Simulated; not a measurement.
Ideal-gas functions of CH₃GeNO, SMILES `N=[C]1[O][GeH2]1` at 500 K and 1 bar, from a frequency run at PBE0-D4/def2-TZVP.

Molar mass 117.65 g/mol, point group Cs (symmetry number 1), electronic degeneracy 1, moments of inertia 31.658, 155.869, 180.881 u Å². Harmonic wavenumbers (cm⁻¹, unscaled): 301, 320, 356, 563, 573, 623, 717, 766, 851, 1041, 1196, 1841, 2160, 2187, 3590.

Use S(trans) = R[1.5 ln M + 2.5 ln T − 1.1517]; rotational temperatures θ = 24.2544 K / I; S(rot) = R[ln(√π/σ · √(T³/θAθBθC)) + 1.5]; for each mode x = 1.438777 ν̃/T, S = R[x/(eˣ − 1) − ln(1 − e⁻ˣ)] and H = RT x/(eˣ − 1); 1 cm⁻¹ = 0.0119627 kJ/mol; R = 8.31446 J/(mol·K).

Task: By hand: the entropy, in J/(mol·K).

Result: Translation 179.1. Rotation: θ = 0.7661, 0.1556, 0.1341 K, giving 111.9. Vibration, mode by mode: 9.76, 9.29, 8.47, 5.16, 5.04, 4.49, 3.63, 3.25, 2.68, 1.74, 1.22, 0.26, 0.12, 0.11, 0.00, in all 55.2. Electronic 0.0. Sum 346.2 J/(mol·K).

Task: By hand: H − E and G − E in kJ/mol, counted from the electronic energy.

Result: Zero-point energy ½ × 17085 × 0.0119627 = 102.2; thermal vibration 17.0; translation, rotation and pV give 4 RT = 16.6. H − E = 135.8 kJ/mol, and G − E = 135.8 − 500 × 346.2/1000 = -37.3 kJ/mol.

Vibration gives 16 % of the entropy. The sum counts one conformer and one mirror image; others add a mixing term.

Wall times of runs on this molecule (7 atoms): PBE0-D4/def2-TZVP relaxation, 46 s; PBE0-D4/def2-TZVP vibrational analysis, 1.8 min. They ran on 2 threads of Arm Neoverse V1. The hosts were shared, and the program was a development build.
